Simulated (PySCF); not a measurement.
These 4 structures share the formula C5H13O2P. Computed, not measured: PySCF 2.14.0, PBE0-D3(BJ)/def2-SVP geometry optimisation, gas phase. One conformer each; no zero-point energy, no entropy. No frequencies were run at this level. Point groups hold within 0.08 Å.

Problem. Rank from lowest to highest electronic energy at this level (kcal/mol).
A. `[CH3:1][CH2:2][CH2:3][P@@:4]([CH3:5])(=[O:6])[CH2:7][OH:8]` with C1–C2–C3–P4 -173°, C2–C3–P4–C5 -80°, C3–P4–C7–O8 -83°, P4–C7–O8–H -35°
B. `[CH3:1][O:2][CH2:3][CH2:4][PH:5][CH2:6][O:7][CH3:8]` with C1–O2–C3–C4 -175°, O2–C3–C4–P5 61°, C3–C4–P5–C6 -91°, C4–P5–C6–O7 173°, P5–C6–O7–C8 68°
C. `[CH3:1][CH2:2][P@H:3](=[O:4])[CH2:5][CH2:6][CH2:7][OH:8]` with C1–C2–P3–O4 56°, C2–P3–C5–C6 -170°, P3–C5–C6–C7 -48°, C5–C6–C7–O8 -43°, C6–C7–O8–H 86°
D. `[CH3:1][CH2:2][P@:3]([CH3:4])(=[O:5])[CH2:6][O:7][CH3:8]` with C1–C2–P3–C4 175°, C2–P3–C6–O7 -54°, P3–C6–O7–C8 -179°

Solution. A (0.0), C (2.0), D (9.8), B (47.2).

As drawn, the lowest has an O–H bond and a P=O bond, which the highest lacks. Neighbours under 2.5 kcal/mol apart (CCC[P@@](C)(=O)CO and CC[P@H](=O)CCCO) can change places with a better method, another conformer or zero-point energy.

| SMILES | E (Eh) | E rel (kcal/mol) | dipole (D) | point group | A, B, C (MHz) |
| --- | --- | --- | --- | --- | --- |
| CCC[P@@](C)(=O)CO | -689.30693 | 0.0 | 4.12 | C1 | 2410, 1027, 890.0 |
| CC[P@H](=O)CCCO | -689.30382 | 2.0 | 5.06 | C1 | 3002, 1022, 945.6 |
| CC[P@](C)(=O)COC | -689.29136 | 9.8 | 3.96 | C1 | 2103, 1208, 987.5 |
| COCCPCOC | -689.23168 | 47.2 | 2.07 | C1 | 2920, 824.7, 691.1 |

Problem. How do the relative energies change in single points at PBE0/pcSseg-1 (no added dispersion term) on the same geometries?

Solution. 
| SMILES | PBE0-D3(BJ)/def2-SVP (kcal/mol) | PBE0/pcSseg-1 (kcal/mol) | shift |
| --- | --- | --- | --- |
| CCC[P@@](C)(=O)CO | 0.0 | 0.0 | 0.0 |
| CC[P@H](=O)CCCO | 2.0 | 3.4 | +1.4 |
| CC[P@](C)(=O)COC | 9.8 | 8.7 | -1.1 |
| COCCPCOC | 47.2 | 49.6 | +2.4 |

Each column counts from its own lowest isomer. The order is unchanged; the largest shift is 2.4 kcal/mol.

Wall time of the runs with 21 atoms in the input: PBE0/pcSseg-1 NMR shielding (4 runs), 36 to 87 s each; PBE0-D3(BJ)/def2-SVP geometry optimisation (4 runs), 2.6 to 4.9 min each. They ran on one thread of various Arm Neoverse and Intel Xeon processors. The times give a sense of scale, and aren't a controlled comparison. The hosts were shared with other jobs, which can slow a run.
